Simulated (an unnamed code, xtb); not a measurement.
# Relative energy of two isomers of C3H6BFSi

We compare I, `CBC#C[SiH2]F`, a singlet, with II, `C[SiH2]C#CBF`, a singlet. Both are isolated molecules in the gas phase, relaxed with PBE-D3(BJ)/def2-SVP.

I (Å):

```xyz
12

C    -2.2013    2.4207   -0.3634
C     0.2059    1.1667   -0.3101
C     0.8943    0.1324   -0.3185
B    -0.6370    2.4282   -0.2994
F     0.9961   -2.7146   -0.3869
Si    1.9330   -1.3723   -0.3288
H    -2.5062    2.9468   -1.2977
H    -2.6806    1.4246   -0.3433
H    -2.6168    3.0529    0.4521
H    -0.0434    3.4939   -0.2512
H     2.7991   -1.3565   -1.5501
H     2.7338   -1.4185    0.9355
```

II (Å):

```xyz
12

C    -0.8389    0.6281   -1.3111
C     1.2247    1.6617    0.7139
C     2.1534    1.3108    1.4557
B     3.3038    0.9469    2.3878
F     3.6991   -0.3238    2.4978
Si   -0.1664    2.1375   -0.4066
H    -0.0462    0.1555   -1.9244
H    -1.6731    0.9202   -1.9806
H    -1.2154   -0.1236   -0.5892
H     0.3645    3.1608   -1.3726
H    -1.2267    2.7812    0.4442
H     3.8920    1.7817    3.0504
```

Quicker runs give these differences E(II) − E(I): GFN2-xTB +11.75 kcal/mol; HF/STO-3G −33.33 kcal/mol (at GFN2-xTB geometries); r2SCAN-D4/def2-SVP −6.09 kcal/mol (at GFN2-xTB geometries).

Task: Which of the two would you expect CCSD(T)/def2-SVP + ΔMP2/def2-TZVPP electronic energies to favour?

Result: Too close to call at this level: CCSD(T)/def2-SVP + ΔMP2/def2-TZVPP gives E(II) − E(I) = −0.93 kcal/mol.

How the difference moves with the method:

| level | geometry | E(II) − E(I) (kcal/mol) | departure from the last row (kcal/mol) | job, with rough time for the two |
| --- | --- | --- | --- | --- |
| GFN2-xTB | GFN2-xTB | +11.75 | +12.68 | optimisation |
| HF/STO-3G | GFN2-xTB | −33.33 | −32.40 | single point, 0.57 s |
| r2SCAN-D4/def2-SVP | GFN2-xTB | −6.09 | −5.16 | single point, 3.9 s |
| PBE-D3(BJ)/def2-SVP | PBE-D3(BJ)/def2-SVP | −6.48 | −5.55 | optimisation, 42 s |
| HF/def2-SVP | PBE-D3(BJ)/def2-SVP | −3.53 | −2.60 | part of the CCSD(T) run |
| MP2/def2-SVP | PBE-D3(BJ)/def2-SVP | −5.39 | −4.47 | part of the CCSD(T) run |
| CCSD(T)/def2-SVP | PBE-D3(BJ)/def2-SVP | −5.67 | −4.74 | single point |
| CCSD(T)/def2-SVP + ΔMP2/def2-TZVPP | PBE-D3(BJ)/def2-SVP | −0.93 |  | single point, 68 s |

As drawn, II has 1 C–Si, 1 B–F in place of 1 C–B, 1 F–Si.

The largest departure from CCSD(T)/def2-SVP + ΔMP2/def2-TZVPP is that of HF/STO-3G, 32.40 kcal/mol. A small imaginary or near-zero mode remains, so no thermal terms are given. The last row adds to CCSD(T) the change of the MP2 difference between the two basis sets, here +4.74 kcal/mol, a large step that makes the value less sure.

The correlated steps freeze 10 core orbitals. Run with the unnamed code, xtb 6.7.1; the last row on 2 threads of Intel(R) Xeon(R) Processor @ 2.70GHz on a shared host.
